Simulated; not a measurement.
Results of a calculation; reference values are marked as such.
All-electron atom: Rg in [Rn] 5f14 6d10 7s0.75 7d0.25 (fractional occupations, a model configuration). Level of theory: Dirac Kohn-Sham, PBE, spin-unpolarised, spherical densities, point nucleus; open shells are shared between the two j in proportion to 2j + 1 (a radial shooting solver on a logarithmic mesh with Libxc functionals).

X-ray form factor f0, the Fourier transform of the density (f0(0) = 111):

| sin(theta)/lambda (1/angstrom) | f0 (electrons) |
|---|---|
| 0.05 | 109.397 |
| 0.1 | 105.764 |
| 0.15 | 100.799 |
| 0.2 | 95.366 |
| 0.25 | 89.996 |
| 0.3 | 84.930 |
| 0.4 | 75.932 |
| 0.5 | 68.333 |
| 0.6 | 61.888 |
| 0.8 | 51.699 |
| 1 | 44.231 |
| 1.25 | 37.488 |
| 1.5 | 32.444 |
| 2 | 24.651 |

Run time: the calculation behind this needed 0.79 s on one thread (processor not recorded).
